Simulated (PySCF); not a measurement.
Ga(H)2(Me)(PH3) (CH₈GaP), SMILES P.[CH3][GaH2] (of its parts, which are bonded in the computed structure), neutral, multiplicity 1.

The structure is a stationary point at r2SCAN-D4/def2-SVP. The structure was generated by enumeration; whether it is a known compound was not checked.

Level of theory: B3LYP/def2-TZVP run with PySCF.

The molecule is in vacuum.

```
Item                                                                                                           Result
---------------------------------------------------------------------------------------------  ----------------------
total energy                                                                                      -2309.20865 hartree
point group                                                                                                        Cs
highest occupied level                                                                                       -7.22 eV
lowest empty level                                                                                           -0.38 eV
orbital gap                                                                                                   6.84 eV
dipole moment                                                                                                  3.59 D
quadrupole, principal values (traceless, Buckingham form, about the centre of nuclear charge)  -4.78, -3.62, 8.41 D·Å
mean static polarisability                                                                      74.1 bohr³ (10.97 Å³)
polarisability, principal values                                                               64.7, 71.9, 85.6 bohr³
```
